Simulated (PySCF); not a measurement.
One of the candidates below gave these computed data.

All candidates are C5H3N3S.

- Polarisability: 93.8 au [PBE0/def2-SVPD]
- UV, first state: lowest singlet excitation: 4.10 eV (302 nm, f = 0.001) [TDDFT PBE0/def2-SVPD]
- Dipole: 2.45 D [PBE0/def2-SVPD]
- Triplet: lowest triplet excitation (Tamm–Dancoff): 2.86 eV [TDA PBE0/def2-SVPD]
- Rotational structure: rotational constants A, B, C: 3.033, 1.080, 0.796 GHz [GFN2-xTB]
- UV, strongest line: among the 8 lowest singlet transitions: S2 at 4.57 eV (271 nm, f = 0.262) [TDDFT PBE0/def2-SVPD]

The electronic properties come from PySCF, for the isolated species, density fitting. Levels stand in brackets. Isolated species at its GFN2-xTB geometry (one conformer only).

Question: Which candidate is it?
A. `[H]/N=C(\C#N)c1cncs1`
B. `N#C/C=C/c1cnsn1`
C. `N#C/C=C\c1cnsn1`
D. `[H]/N=C\C#Cc1ncsn1`
E. `C=Cc1nsnc1C#N`

Answer: A. It is `[H]/N=C(\C#N)c1cncs1`. Numbering: `[H]/[N:4]=[C:3](\[C:2]#[N:1])[c:5]1[cH:6][n:7][cH:8][s:9]1`. Its formula, C5H3N3S, gives 6 degrees of unsaturation: 1 ring and 5 π bonds in the structure found (Kekulé form). S1 is mainly HOMO−1→LUMO (weight 0.89); the largest Löwdin shares of the orbital it empties are 0.49 on the pyridine-type nitrogen, 0.14 on the imine nitrogen, 0.11 on the thiophene-type sulfur and 0.07 on an aromatic CH next to a ring nitrogen, of the orbital it fills 0.25 on the imine nitrogen, 0.18 on the imine carbon, 0.11 on an aromatic CH next to a ring nitrogen and 0.10 on an aromatic CH next to a ring nitrogen. The optimised geometry has point group Cs and is an asymmetric top.

The others, at the same levels:
- `[H]/N=C\C#Cc1ncsn1` fails: its computed static isotropic polarisability is 106.8 au (against 93.8 au), rotational constant A is 6.055 GHz (against 3.033 GHz) and smallest rotational constant is 0.532 GHz (against 0.796 GHz).
- `N#C/C=C\c1cnsn1` fails: its computed lowest singlet excitation is 4.62 eV (268 nm, f = 0.478) (against 4.10 eV), static isotropic polarisability is 96.9 au (against 93.8 au) and rotational constant A is 3.918 GHz (against 3.033 GHz).
- `N#C/C=C/c1cnsn1` fails: its computed lowest singlet excitation is 4.41 eV (281 nm, f = 0.509) (against 4.10 eV), static isotropic polarisability is 102.3 au (against 93.8 au) and rotational constant A is 6.330 GHz (against 3.033 GHz).
- `C=Cc1nsnc1C#N` fails: its computed lowest singlet excitation is 4.44 eV (279 nm, f = 0.121) (against 4.10 eV), strongest line among the 8 lowest singlet transitions is S3 at 5.33 eV (233 nm, f = 0.364) (against S2 at 4.57 eV) and static isotropic polarisability is 96.2 au (against 93.8 au).

Each candidate is one conformer, not necessarily the lowest. Dipoles, sizes and rotational constants follow the conformer. The torsions of the flexible species, by atom-mapped SMILES:
- `[H]/[N:4]=[C:3](\[C:2]#[N:1])[c:5]1[cH:6][n:7][cH:8][s:9]1`: C2–C3–C5–C6 0°
- `[N:1]#[C:2]/[CH:3]=[CH:4]\[c:5]1[cH:6][n:7][s:8][n:9]1`: C3–C4–C5–C6 0°
- `[N:1]#[C:2]/[CH:3]=[CH:4]/[c:5]1[cH:6][n:7][s:8][n:9]1`: C3–C4–C5–C6 180°
- `[CH2:1]=[CH:2][c:3]1[n:4][s:5][n:6][c:7]1[C:8]#[N:9]`: C1–C2–C3–N4 0°

Timing: 5 timed runs behind this (TDDFT PBE0/def2-SVPD; inputs of 12 atoms) took 24 to 90 s of wall time each (median 57 s), on one thread of various Arm Neoverse and Intel Xeon processors. The hosts were shared with other jobs, which can slow a run.
